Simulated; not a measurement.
A nudged elastic band was laid between two geometries of ClGeH3O + H (7 atoms, charge 0, multiplicity 2).

Level of theory: UKS PBE-D4/def2-SVP.

| Item | Value |
| --- | --- |
| movable images | 5 |
| climbing image | yes |
| spring | 5.0 eV/Å² |
| optimiser | quadratic models (default) |
| start path | through a guess of the saddle point |
| force threshold | 0.05 eV/Å |
| iteration limit | 60 |
| end points | relaxed |

Image 0:

```xyz
7
Properties=species:S:1:pos:R:3
Ge -0.003 -0.058 -0.192
Cl -0.123 0.037 1.987
H 1.469 0.092 -0.622
O -0.824 1.364 -0.903
H -1.770 1.380 -0.666
H -0.692 -1.385 -0.604
H 0.049 -0.037 5.177
```

Image 6:

```xyz
7
Properties=species:S:1:pos:R:3
Ge -0.004 -0.042 -0.243
Cl -0.042 0.028 3.266
H 1.450 0.069 -0.811
O -0.824 1.400 -0.978
H -1.790 1.338 -0.851
H -0.703 -1.355 -0.773
H 0.019 -0.044 4.566
```

Q: What changes between the two ends?

A: Bonds broken: Ge1–Cl2. Bonds formed: Cl2–H7. ClGeH3O + H becomes ClH + GeH3O.

Q: What energy profile does the band end with?

A: It converged. The highest image is number 3 of 0 to 6, 26.8 kJ/mol above the first end and 44.2 kJ/mol above the last; the last end lies 17.3 kJ/mol below the first. A vibrational analysis at the climbing image gives one clearly imaginary mode, 584i cm⁻¹: a first-order saddle point.

```json
{"image": "0", "path coordinate (Å)": "0.00", "energy (kJ/mol)": "0.0", "Ge1–Cl2 (Å)": "2.19", "Cl2–H7 (Å)": "3.20"}
{"image": "1", "path coordinate (Å)": "0.44", "energy (kJ/mol)": "0.9", "Ge1–Cl2 (Å)": "2.18", "Cl2–H7 (Å)": "2.74"}
{"image": "2", "path coordinate (Å)": "0.89", "energy (kJ/mol)": "7.2", "Ge1–Cl2 (Å)": "2.19", "Cl2–H7 (Å)": "2.26"}
{"image": "3", "path coordinate (Å)": "1.33", "energy (kJ/mol)": "26.8", "Ge1–Cl2 (Å)": "2.36", "Cl2–H7 (Å)": "1.66"}
{"image": "4", "path coordinate (Å)": "1.78", "energy (kJ/mol)": "-5.3", "Ge1–Cl2 (Å)": "2.84", "Cl2–H7 (Å)": "1.33"}
{"image": "5", "path coordinate (Å)": "2.24", "energy (kJ/mol)": "-15.7", "Ge1–Cl2 (Å)": "3.20", "Cl2–H7 (Å)": "1.31"}
{"image": "6", "path coordinate (Å)": "2.70", "energy (kJ/mol)": "-17.3", "Ge1–Cl2 (Å)": "3.51", "Cl2–H7 (Å)": "1.30"}
```

Q: What is the geometry of the highest image?

A: 
```xyz
7
Properties=species:S:1:pos:R:3
Ge 0.013 -0.060 -0.011
Cl -0.070 0.016 2.344
H 1.482 0.074 -0.481
O -0.809 1.372 -0.717
H -1.766 1.356 -0.522
H -0.686 -1.387 -0.441
H -0.057 0.022 4.005
```

Q: What are the harmonic wavenumbers there?

A: 584i, 115, 191, 226, 283, 421, 482, 612, 684, 729, 808, 912, 2014, 2095, 3718 cm⁻¹.

Time of the run: 81 s on 2 threads of Arm Neoverse V1 (shared host), peak memory 0.15 GiB.
